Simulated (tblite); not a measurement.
C₇H₇O (doublet state).
SMILES: `[C@@H]12[C]=C[C@@H](O1)C(C)=C2`

Method: GFN2-xTB as coded in tblite; computed harmonic values from a numerical Hessian at the method's own geometry, unscaled. Errors from tens to a few hundred cm⁻¹ against measured bands are possible. Open shells enter through the occupations alone, without spin polarisation, and single modes of such species can be off by tens of per cent.

Harmonic wavenumbers (cm⁻¹): 128.1, 177.0, 283.3, 406.0, 455.2, 536.8, 581.6, 615.7, 748.8, 753.4, 777.3, 794.2, 861.1, 880.2, 918.6, 940.3, 990.6, 994.6, 1021.5, 1025.0, 1081.6, 1115.2, 1133.2, 1148.8, 1163.9, 1218.1, 1240.6, 1394.1, 1465.8, 1471.8, 1651.8, 1704.5, 2995.0, 3009.8, 3031.1, 3046.9, 3056.6, 3176.7, 3200.4.

A = 4119, B = 2196, C = 1979 MHz; mass 107.050 u (most abundant isotopes); point group C1, symmetry number 1; spin multiplicity 2.

**Question.** Zero-point energy?

**Answer.** ½Σν̃ = 25598 cm⁻¹ = 306.21 kJ/mol.

**Question.** What is S at 350 K and 1 bar for an ideal gas of classical rigid rotors and harmonic oscillators?

**Answer.** Translation 170.47, rotation 116.17, vibration 66.50, spin (R ln 2) 5.76: S = 358.9 J/(mol K).

**Question.** And Cp and H(350 K) − H(0)?

**Answer.** Cp = 136.91 J/(mol K), of which vibrations give 103.66 (their classical limit is 39 R = 324.3); H(350 K) − H(0) = 26.16 kJ/mol without the zero-point energy, 14.52 from vibrations.

**Question.** Which modes carry the vibrational entropy at 350 K?

**Answer.** 128.1 cm⁻¹: 13.74; 177.0 cm⁻¹: 11.14; 283.3 cm⁻¹: 7.50; 406.0 cm⁻¹: 4.96; 455.2 cm⁻¹: 4.22; 536.8 cm⁻¹: 3.24 J/(mol K); the other 33 give 21.70 together.

**Question.** What must be added to the electronic energy to get the Gibbs energy at 350 K and 1 bar?

**Answer.** ZPE + [H(350 K) − H(0)] − T·S = 306.21 + 26.16 − 125.62 = 206.75 kJ/mol.

**Question.** How do the functions run with temperature in this model?

**Answer.** 
```json
{"T (K)": "100", "S (J/(mol K))": "258.6", "Cp (J/(mol K))": "48.8", "H − H(0) (kJ/mol)": "3.88", "G − H(0) (kJ/mol)": "-21.98", "ln q(vib)": "0.28"}
{"T (K)": "200", "S (J/(mol K))": "300.5", "Cp (J/(mol K))": "77.8", "H − H(0) (kJ/mol)": "10.10", "G − H(0) (kJ/mol)": "-50.01", "ln q(vib)": "1.15"}
{"T (K)": "300", "S (J/(mol K))": "339.3", "Cp (J/(mol K))": "117.1", "H − H(0) (kJ/mol)": "19.80", "G − H(0) (kJ/mol)": "-82.00", "ln q(vib)": "2.32"}
{"T (K)": "500", "S (J/(mol K))": "416.6", "Cp (J/(mol K))": "187.0", "H − H(0) (kJ/mol)": "50.65", "G − H(0) (kJ/mol)": "-157.65", "ln q(vib)": "5.33"}
{"T (K)": "800", "S (J/(mol K))": "519.3", "Cp (J/(mol K))": "248.3", "H − H(0) (kJ/mol)": "116.93", "G − H(0) (kJ/mol)": "-298.53", "ln q(vib)": "10.41"}
{"T (K)": "1000", "S (J/(mol K))": "577.6", "Cp (J/(mol K))": "273.2", "H − H(0) (kJ/mol)": "169.23", "G − H(0) (kJ/mol)": "-408.34", "ln q(vib)": "13.74"}
```

q(vib) and H(0) count from the zero-point level.

Hindered rotation and anharmonicity are outside this model. The structure is chiral; the term R ln 2 for an equal mix with its mirror image is left out.

Run time: the GFN2-xTB harmonic vibrations run behind this (15 atoms in its input) took 0.4 s (wall time) on one thread of Arm Neoverse V1. The host was shared with other jobs.
